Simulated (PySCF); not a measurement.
# C5H9BO2S: full NMR table

* Formula: C5H9BO2S
* SMILES: CC(=S)[C@@H]1CCOBO1
* InChI: InChI=1S/C5H9BO2S/c1-4(9)5-2-3-7-6-8-5/h5-6H,2-3H2,1H3/t5-/m0/s1
* Point group of the computed structure: C1
* Carbon signals: 5
* Proton signals: 7

Molfile (atoms numbered from 1):
```
C5H9BO2S
     RDKit          3D

 18 18  0  0  0  0  0  0  0  0999 V2000
   -2.0615    1.4402   -0.1469 C   0  0  0  0  0  0  0  0  0  0  0  0
   -1.5610    0.1617    0.4263 C   0  0  0  0  0  0  0  0  0  0  0  0
   -2.1363   -0.5071    1.7930 S   0  0  0  0  0  0  0  0  0  0  0  0
   -0.4251   -0.5122   -0.3164 C   0  0  2  0  0  0  0  0  0  0  0  0
    0.8863   -0.3961    0.4585 C   0  0  0  0  0  0  0  0  0  0  0  0
    2.0171   -0.9798   -0.3634 C   0  0  0  0  0  0  0  0  0  0  0  0
    2.0598   -0.4246   -1.6620 O   0  0  0  0  0  0  0  0  0  0  0  0
    0.9328    0.0666   -2.2303 B   0  0  0  0  0  0  0  0  0  0  0  0
   -0.2828    0.0364   -1.6116 O   0  0  0  0  0  0  0  0  0  0  0  0
   -2.4227    1.2688   -1.1742 H   0  0  0  0  0  0  0  0  0  0  0  0
   -2.8555    1.8664    0.4764 H   0  0  0  0  0  0  0  0  0  0  0  0
   -1.2299    2.1581   -0.2480 H   0  0  0  0  0  0  0  0  0  0  0  0
   -0.6887   -1.5811   -0.4108 H   0  0  0  0  0  0  0  0  0  0  0  0
    1.0848    0.6679    0.6736 H   0  0  0  0  0  0  0  0  0  0  0  0
    0.7841   -0.9173    1.4208 H   0  0  0  0  0  0  0  0  0  0  0  0
    2.9885   -0.7866    0.1168 H   0  0  0  0  0  0  0  0  0  0  0  0
    1.9051   -2.0752   -0.4471 H   0  0  0  0  0  0  0  0  0  0  0  0
    1.0007    0.5567   -3.3285 H   0  0  0  0  0  0  0  0  0  0  0  0
  1  2  1  0
  2  3  2  0
  2  4  1  0
  4  5  1  0
  5  6  1  0
  6  7  1  0
  7  8  1  0
  8  9  1  0
  9  4  1  0
  1 10  1  0
  1 11  1  0
  1 12  1  0
  4 13  1  6
  5 14  1  0
  5 15  1  0
  6 16  1  0
  6 17  1  0
  8 18  1  0
M  END
```

[PySCF: PBE0-D3(BJ)/def2-SVP structure; GIAO PBE/pcSseg-1 shieldings; single conformer; non-relativistic; fast rotation and ring inversion assumed for equivalent nuclei; gas phase]

Scale: 1H (σref 31.20), 13C (σref 180.03) against TMS; 11B (σref 94.77) vs BF3·OEt2; H2O for 17O (σref 334.63); CS2 for 33S (σref 490.84) (reference shieldings calculated alike).

| carbon | δC, type | δH (multiplicity) | HMBC from (2–3 bonds) | span of the C tensor (ppm) |
| --- | --- | --- | --- | --- |
| C1 | 42.3, CH3 | 3.18 (s) | H13 | 57 |
| C2 | 272.7, C | – | H13, H10/H11/H12, H15, H14 | 366 |
| C4 | 88.9, CH | 4.85 (m) | H18, H17, H16, H10/H11/H12, H15, H14 | 34 |
| C5 | 41.5, CH2 | H14 1.64 (m); H15 2.23 (m) | H13, H17, H16 | 30 |
| C6 | 66.1, CH2 | H16 4.11 (m); H17 4.24 (m) | H13, H18, H15, H14 | 57 |

Other nuclei:
```tsv
atoms	nucleus	environment	δ (ppm)	σ (ppm)
H18	1H	hydrogen on a boron bonded to 2 O, in a 6-membered ring	4.36	26.84
B8	11B	boron bonded to 2 O, H, in a 6-membered ring	21.4	73.4
O9	17O	oxygen bonded to C, B, in a 6-membered ring	176.9	157.7
O7	17O	oxygen bonded to C, B, in a 6-membered ring	148.9	185.8
S3	33S	thione sulfur	916	-425.5
```

1. δC 272.7: thiocarbonyl carbon; the small n→π* gap of C=S deshields it strongly.
2. δC 88.9: sp3 CH bonded to O; pulled downfield by the heteroatom.
3. δC 66.1: sp3 CH2 bonded to O; deshielded by the electronegative neighbour.
4. δH 4.85: hydrogen on an sp3 CH bonded to O; its carbon carries O, an electronegative neighbour.
5. δH 4.24, 4.11: hydrogen on an sp3 CH2 bonded to O; its carbon carries O, which withdraws density.

Hydrogens on boron are broadened and split by 11B (spin 3/2, 80 %) and 10B (spin 3). Shifts are as computed. Against solution values, carbons near 30 ppm lie about +2 ppm off and those near 130 ppm about +2 ppm. Of 1211 compounds with measured shifts, 218 miss one by over three times the rms of a fit or turn the order of signals round; such compounds aren't used in these exercises. Experimental scales use liquid or dissolved standards, which lie at an offset from isolated H2O (liquid H2O: subtract about 36 ppm). No couplings were computed; multiplicities are counted from neighbouring protons, with m where these are inequivalent, close in shift, in a saturated or five-membered ring or joined by F or P, and br s for small geminal =CH2 splittings.

Time and hardware: the PBE/pcSseg-1 NMR shielding run behind this (18 atoms in its input) needed 82 s of wall time on one thread of Arm Neoverse N1, with a peak memory of 0.77 GiB. The host was shared with other jobs.
